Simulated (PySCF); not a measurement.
Species: C4H6BrN3.
InChI=1S/C4H6BrN3/c1-3-4(5)7-8(2)6-3/h1-2H3

Computed with PySCF at PBE0/pcSseg-1, non-relativistic, on one gas-phase PBE0-D3(BJ)/def2-SVP geometry that isn't relaxed in the solvent. The solvent is an IEF-PCM continuum (cavity from Bondi-type radii × 1.2). The model holds no explicit solvent molecules, cavitation or dispersion. Spin–orbit coupling is left out although an atom past zinc is present.

| run | E − E(gas) (kcal/mol) | HOMO (eV) | HOMO–LUMO gap (eV) | dipole (D) |
| --- | --- | --- | --- | --- |
| gas | 0.00 | -7.09 | 6.84 | 1.64 |
| P | -4.47 | -7.15 | 6.81 | 1.90 |
| Q | -4.64 | -7.16 | 6.81 | 1.91 |

Question: The runs were made in dichloromethane and tetrahydrofuran. Which run belongs to which solvent?

Answer: P = tetrahydrofuran, Q = dichloromethane. The dielectric constants are 7.426 (tetrahydrofuran), 8.93 (dichloromethane), and the energy falls further as ε rises. In this model the ground state sees the solvent through ε alone.

Question: How constant is the ratio of the lowering to (ε − 1)/(2ε + 1)?

Answer: 
```json
{"solvent": "tetrahydrofuran", "(ε − 1)/(2ε + 1)": "0.405", "E − E(gas) (kcal/mol)": "-4.47", "ratio (kcal/mol)": "-11.0", "polarisation term (kcal/mol)": "-4.89"}
{"solvent": "dichloromethane", "(ε − 1)/(2ε + 1)": "0.420", "E − E(gas) (kcal/mol)": "-4.64", "ratio (kcal/mol)": "-11.0", "polarisation term (kcal/mol)": "-5.10"}
```

The ratio changes by +0.1 % in size from tetrahydrofuran to dichloromethane. The polarisation term is half the interaction of the solute with the induced surface charges.

Cost: 3 timed runs behind this (PBE0/pcSseg-1 NMR shielding; inputs of 14 atoms) needed 27 to 35 s of wall time each, on one thread of Arm Neoverse V2. The hosts were shared with other jobs, which can slow a run.
